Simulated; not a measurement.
Computed with an electronic-structure code on PBE0-D4/def2-TZVP structures; ΔE is electronic, products minus reactants. CCSD(T)/CBS adds triple-zeta CCSD(T) − MP2 to the extrapolated MP2 energy (def2 sets, frozen cores). Functionals use def2-TZVPP. B3LYP here is the variant with VWN-RPA as its local correlation; programs differ in this. For Ge outer-core shells are correlated without core-valence functions, which leaves a few kJ/mol of doubt a bond. Scalar relativity is left out up to krypton. One conformer a species, not always the lowest.

Reaction (formal exchange of groups at a Ge–C bond): `N[C](=O)[GeH2][OH]` + `CSC=O` → `C[S][GeH2][OH]` + `NC(=O)C=O`

(1) Is it downhill or uphill in electronic energy at CCSD(T)/CBS, and by how much? (An estimate is asked.)

(2) What do these levels give: r2SCAN-D4, ωB97X-V, ωB97M-V, B2PLYP, PBE0, B3LYP, MP2/def2-TZVPP, SCS-MP2/def2-TZVPP, HF/def2-QZVPP, HF/CBS(def2), MP2/CBS(def2), CCSD/CBS(def2)? (Estimate.)

Largest T1 diagnostic among the species: 0.016.

## Answers

(1) The calculation gave: Downhill: ΔE = -10.5 kcal/mol.

(2) The calculation gave: r2SCAN-D4 -6.7, ωB97X-V -10.3, ωB97M-V -10.1, B2PLYP -9.2, PBE0 -8.9, B3LYP -8.5, MP2/def2-TZVPP -10.5, SCS-MP2/def2-TZVPP -11.5, HF/def2-QZVPP -15.8, HF/CBS(def2) -15.8, MP2/CBS(def2) -10.4, CCSD/CBS(def2) -11.8 kcal/mol.

From PBE to PBE0 (25 % exact exchange), in def2-TZVPP and without D4, ΔE moves by −3.1 kcal/mol. In def2-TZVPP, CCSD(T) changes the Hartree–Fock value by +5.3 kcal/mol (the triples alone add +1.3 kcal/mol) and MP2 changes it by +5.4 kcal/mol.

Wall times of runs on species here (8 to 10 atoms): PBE0-D4/def2-TZVPP single point (4 runs), 2.1 to 5.5 s each; wB97X-V/def2-TZVPP single point (4 runs), 5.5 to 13 s each; MP2/def2-QZVPP single point (4 runs), 17 to 40 s each; PBE0-D4/def2-TZVP vibrational analysis (3 runs), 93 s to 2 min each. They ran on 2 to 4 threads of various Arm Neoverse and Intel Xeon processors. The hosts were shared, so the times are rough. The program was a development build.
